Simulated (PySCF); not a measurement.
Species: [(Me)3Ti]2O, C6H18OTi2 (singlet state).
Bonds: Ti1–C2, Ti1–C3, Ti1–C4, Ti1–O5, O5–Ti6, Ti6–C7, Ti6–C8, Ti6–C9. Hydrogens: H10, H11, H12 on C2; H13, H14, H15 on C3; H16, H17, H18 on C4; H19, H20, H21 on C7; H22, H23, H24 on C8; H25, H26, H27 on C9.

The closed-shell ground state was solved at several levels (PySCF, density fitting, gas phase, non-relativistic). Geometry: PBE0-D3(BJ)/def2-SVP; no solvent, vibrations or thermal averaging.

```
                          level  basis functions  HOMO (eV)  LUMO (eV)  gap (eV)  dipole (D)
  PBE/pcSseg-1 (pcSseg-2 on Ti)              355      -6.19      -2.90      3.29        0.27
              wB97X-D/def2-SVPD              355      -9.54       0.11      9.65        0.28
B3LYP/pcSseg-1 (pcSseg-2 on Ti)              355      -7.34      -1.96      5.38        0.29
```

(1) Estimate the row for PBE0/pcSseg-1 (pcSseg-2 on Ti), a basis of 355 functions; the other rows only guide the guess.

(2) Over all these levels, which gives the widest orbital gap and which the narrowest?

(3) In the pcSseg-1 (pcSseg-2 on Ti) basis, how does the gap go with the fixed share of exact exchange?

(4) How far do the dipole and the HOMO energy spread over the levels?

Answers

(1) HOMO -7.60 eV, LUMO -1.68 eV, gap 5.92 eV, dipole 0.30 D.

(2) wB97X-D/def2-SVPD (range-separated hybrid) has the widest, 9.65 eV, and PBE/pcSseg-1 (pcSseg-2 on Ti) (GGA) the narrowest, 3.29 eV. Functional and basis both differ between the two, so the spread mixes both effects.

(3) PBE (0 %) 3.29 eV; B3LYP (20 %) 5.38 eV; PBE0 (25 %) 5.92 eV. Each rise in the share widens the gap here.

(4) The dipole runs from 0.27 to 0.30 D (mean 0.28 D) and the HOMO from -9.54 to -6.19 eV.

Wall-clock times with 27 atoms in the input: B3LYP/pcSseg-1 Ti:pcSseg-2 NMR shielding, 1.8 min; PBE/pcSseg-1 Ti:pcSseg-2 NMR shielding, 2.6 min; PBE0/pcSseg-1 Ti:pcSseg-2 NMR shielding, 2.7 min; TDDFT wB97X-D/def2-SVPD, 3.6 min. They ran on 2 threads of Intel Xeon Platinum 8259CL. The times give a sense of scale, and aren't a controlled comparison. The hosts were shared, so the times are rough.
